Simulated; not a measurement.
I₃Sn (SMILES [I][Sn+]([I])[I]), charge +1, singlet, geometry from GFN2-xTB (such geometries of metal compounds can be far from the true shape) (all electrons, no relativity); BLYP/3-21G.

This input is right and runs as meant.

Input for the program:
Input:
```yaml
crystal:
  periodic: [false, false, false]
  atoms:
    - {symbol: Sn, position_ang: [-0.00000000, -0.00000000, 0.00000000]}
    - {symbol: I, position_ang: [2.54921936, -0.48031660, -0.78531655]}
    - {symbol: I, position_ang: [-0.97830543, -1.19066434, 2.22961485]}
    - {symbol: I, position_ang: [-1.57091393, 1.67098094, -1.44429830]}
basis:
  gaussian:
    orbitals: 3-21G.json
hamiltonian:
  xc: blyp
total_charge: 1
```
The basis file holds 3-21G in the JSON format of the Basis Set Exchange.

It converges to -26670.76496 Eh.

Edit:
Input:
```diff
-    - {symbol: I, position_ang: [2.54921936, -0.48031660, -0.78531655]}
-    - {symbol: I, position_ang: [-0.97830543, -1.19066434, 2.22961485]}
-    - {symbol: I, position_ang: [-1.57091393, 1.67098094, -1.44429830]}
+    - {symbol: I, position_ang: [4.81732642, -0.90766683, -1.48403320]}
+    - {symbol: I, position_ang: [-1.84872933, -2.25002951, 4.21336143]}
+    - {symbol: I, position_ang: [-2.96859709, 3.15769634, -2.72932823]}
 basis:
```

Question: What happens when this is run?

Answer: Coordinates in bohr were typed under position_ang. The run ends without an error, but with the wrong result: -26670.56111 Eh against -26670.76496 Eh for the correct input (127.9 kcal/mol).

Edit:
Input:
```diff
-    - {symbol: I, position_ang: [-1.57091393, 1.67098094, -1.44429830]}
+    - {symbol: I, position_ang: [-0.47127418, 0.50129428, -0.43328949]}
 basis:
```

Question: What happens when this is run?

Answer: Two atoms were placed far too close. The run ends without an error, but with the wrong result: -26635.73084 Eh against -26670.76496 Eh for the correct input (35.03 Eh).

Edit:
```diff
 crystal:
-  periodic: [false, false, false]
   atoms:
```

Question: What happens when this is run?

Answer: periodic was left out. The program stops before any SCF cycle: `Error: YAML parse error: error: line 2 column 3: crystal: missing field 'lattice' (a structure is typed as 'lattice' and 'atoms', a molecule's as 'atoms' in Å alone, or read from a run's directory, 'checkpoint')`.

Edit:
```diff
 crystal:
-  periodic: [false, false, false]
+  periodic: [true, true, true]
   atoms:
```

Question: What does the program do after this edit?

Answer: periodic was left true beside a Gaussian basis. The program stops before any SCF cycle: `Error: YAML parse error: error: line 2 column 3: crystal: missing field 'lattice' (a structure is typed as 'lattice' and 'atoms', a molecule's as 'atoms' in Å alone, or read from a run's directory, 'checkpoint')`.
